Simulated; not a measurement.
Stretching the Zn1–H2 bond in H2SeZn (SMILES [ZnH][SeH]) (multiplicity 1 held, fragments rigid). Energies count from the point at 1.536 Å.
Geometry at that point (charge 0, multiplicity 1):
```xyz
4

Zn    -0.70919    -0.50984    -0.82880
H     -1.61369    -1.16460    -1.88282
Se     0.65396     0.50525     0.74073
H      0.65501    -0.71868     1.56184
```

R- and RO- levels are restricted; in cc, def2 and unpolarised 6-31G sets they are followed outwards from rest. Active spaces are followed from a long bond inwards. Levels need not reach the same state.

Correlated levels freeze the cores. Filled d and f shells under p-block atoms count as core.

Codes used: the program. Each number belongs to the level named beside it.

R-PBE/def2-TZVPP gives 99.61 kcal/mol for the energy at R = 4.914 Å.

Q: How do the other levels lie against it? Give each less PBE: R-r2SCAN/def2-TZVPP, R-wB97X-V/def2-TZVPP, R-MP2/def2-TZVPP, R-CCSD(T)/def2-TZVPP, SC-NEVPT2 on CASSCF(2,2)/def2-TZVPP, FIC-MRCISD+Q on CASSCF(2,2)/def2-TZVPP.

A: R-r2SCAN/def2-TZVPP 9.57; R-wB97X-V/def2-TZVPP 37.59; R-MP2/def2-TZVPP 16.08; R-CCSD(T)/def2-TZVPP -34.03; SC-NEVPT2 on CASSCF(2,2)/def2-TZVPP -24.31; FIC-MRCISD+Q on CASSCF(2,2)/def2-TZVPP -20.99 kcal/mol. 3 of 6 lie above PBE; the widest gap is to R-wB97X-V/def2-TZVPP. This far out, CCSD(T) on a closed-shell reference breaks down: its value, which falls below both multireference levels, is a failure of the method and not the bond's true energy.

Doubts at one or more of the structures used: a restricted determinant that unrestricted orbitals would lower (R-PBE/def2-TZVPP, R-r2SCAN/def2-TZVPP, R-wB97X-V/def2-TZVPP, R-MP2/def2-TZVPP, R-CCSD(T)/def2-TZVPP); other coupled-cluster roots lie near (R-CCSD(T)/def2-TZVPP); T1 above 0.05 (R-CCSD(T)/def2-TZVPP).
